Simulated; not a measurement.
Results of a calculation; reference values are marked as such.
All-electron atom: Ca3+ in [He] 2s2 2p4 3s2 3p5 4f2 (not the ground configuration).

Level of theory: scalar-relativistic Kohn-Sham, PBE, spin-polarised, spherical densities, finite nucleus; open shells are filled with parallel spins first; Fermi nuclear charge, rms radius 3.4776 fm (a radial shooting solver on a logarithmic mesh with Libxc functionals).

Energy parts (hartree):
part                       energy
total                  -648.22349
kinetic                 652.93307
electron-nucleus      -1490.13039
Hartree                 220.66496
exchange-correlation    -31.69114

Orbitals (lengths in bohr, moments of r in powers of bohr; <r^-3> diverges for s and p1/2):
orbital	occ.	eigenvalue (hartree)	<1/r>	<r^2>	<r^-3>	<r^4>
1s up	1	-151.5287	19.75	0.007929	-	0.0001616
1s down	1	-151.2953	19.77	0.007906	-	0.0001607
2s up	1	-19.93339	4.221	0.1449	-	0.03651
2s down	1	-19.51800	4.190	0.1467	-	0.03753
2p up	3	-17.31481	4.132	0.1180	207.3	0.02811
2p down	1	-16.83212	4.105	0.1201	204.6	0.02929
3s up	1	-4.12068	1.412	1.149	-	2.032
3s down	1	-4.01569	1.401	1.167	-	2.101
3p up	3	-3.36022	1.330	1.225	31.00	2.427
3p down	2	-3.25302	1.317	1.253	30.48	2.543
3d up	0	-2.19096	1.184	1.294	3.632	3.184
3d down	0	-2.08976	1.160	1.347	3.412	3.431
4s up	0	-1.26864	0.5526	6.742	-	65.12
4s down	0	-1.19724	0.5721	6.285	-	55.32
4p up	0	-1.06137	0.5016	8.006	5.513	92.42
4f up	2	-0.51201	0.3206	14.66	0.05850	331.8
5f up	0	-0.27802	0.1893	54.18	0.02788	4156

The highest occupied level is 4f up at -13.933 eV. The configuration is held as typed, so some empty levels lie below it. The electron density at the nucleus is 6260 e/bohr^3 (large components only). Spin moment in Bohr magnetons: 5. The density falls to 0.001 e/bohr^3 at r = 4.89 bohr. The spin density at the nucleus is -0.785 e/bohr^3 (1s -5.897, 2s 4.336, 3s 0.777).

The calculation behind this took 0.13 s (wall time) on one thread (processor not recorded).
